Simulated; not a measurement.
**Ligand exchange: C2H6O2Si + Si(CH3)(NH2)2(SiH3) → C2H8O2Si2 + SiH(CH3)(NH2)2**

Species: C2H6O2Si `C=C[SiH](O)O`, singlet; Si(CH3)(NH2)2(SiH3), singlet; C2H8O2Si2 `O[SiH](O)/C=C/[SiH3]`, singlet; SiH(CH3)(NH2)2, singlet. The partners trade H for SiH3: C–H and Si–SiH3 bonds give way to C–SiH3 and Si–H.

Shapes, held fixed at every level: PBE0-D4/def2-TZVP. Flexible molecules stand in one conformer, not always the lowest. Programs: an electronic-structure code. Electronic energies: no zero-point or thermal term.

| level | kind | ΔE (kJ/mol) | less CCSD(T)/CBS estimate |
| --- | --- | --- | --- |
| PBE-D4/def2-TZVPP | GGA | +11.6 | +13.3 |
| r2SCAN-D4/def2-TZVPP | meta-GGA | +3.1 | +4.8 |
| PBE0-D4/def2-TZVPP | global hybrid | +7.9 | +9.6 |
| wB97M-V/def2-TZVPP | range-separated hybrid | -4.5 | -2.8 |
| wB97X-V/def2-TZVPP | range-separated hybrid | +0.5 | +2.2 |
| B2PLYP/def2-TZVPP | double hybrid | -4.7 | -3.0 |
| MP2/def2-TZVPP | perturbation theory | -7.3 | -5.6 |
| CCSD(T)/CBS estimate | coupled cluster or CI | -1.7 | 0.0 |

The highest level, CCSD(T)/CBS estimate, gives ΔE = -1.7 kJ/mol; the levels span -7.3 to +11.6. That is about zero within the method's error. They disagree on the sign: 4 of 8 are positive. The column of differences is taken from that level and isn't an error. No measured value is set beside it here. The CBS estimate extrapolates MP2 from def2-TZVPP and def2-QZVPP and adds CCSD(T) − MP2 in the triple-zeta set, cores frozen.

Cost: 30 of the runs behind this (inputs of 11 to 15 atoms) took 1.8 s to 2.3 min of wall time each (median 6.5 s), on 2 to 4 threads of AMD EPYC 7R13 or Arm Neoverse V2, plus one NVIDIA H100 GPU for 14 of the runs. The hosts and some GPUs were shared, and the program was a development build.
